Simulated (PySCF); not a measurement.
The same groups moved round the core (norbornane formyl+boryl). Isolated molecules, 0 K electronic values unless said otherwise. One relaxed conformer stands for each flexible species; it need not be the lowest. Strings in code marks are SMILES.

Computed with PBE-D3(BJ)/def2-TZVP // PBE0-D4/def2-SVP in PySCF. All candidates: neutral, multiplicity 1. Excitations are Tamm–Dancoff values on a coarser integration grid. The basis has no diffuse functions, so Rydberg states are missing or too high.

| Quantity | Result |
|---|---|
| LUMO | -2.38 eV |
| S1 excitation (TDA) | 3.60 eV |
| HOMO | -5.77 eV |

Question: Name which member has these values.
(A) `B[C@@H]1[C@H]2CC[C@]1(C=O)CC2`
(B) `B[C@@H]1C[C@H]2CC[C@@H]1[C@H]2C=O`
(C) `B[C@@H]1[C@@H]2CC[C@@H](C2)[C@@H]1C=O`
(D) `B[C@]12CC[C@](C=O)(CC1)C2`

Answer: C, `B[C@@H]1[C@@H]2CC[C@@H](C2)[C@@H]1C=O`. The others give `B[C@@H]1[C@H]2CC[C@]1(C=O)CC2`: -2.62 eV, 3.09 eV, -5.70 eV; `B[C@]12CC[C@](C=O)(CC1)C2`: -2.62 eV, 3.30 eV, -5.81 eV; `B[C@@H]1C[C@H]2CC[C@@H]1[C@H]2C=O`: -2.35 eV, 4.20 eV, -6.27 eV
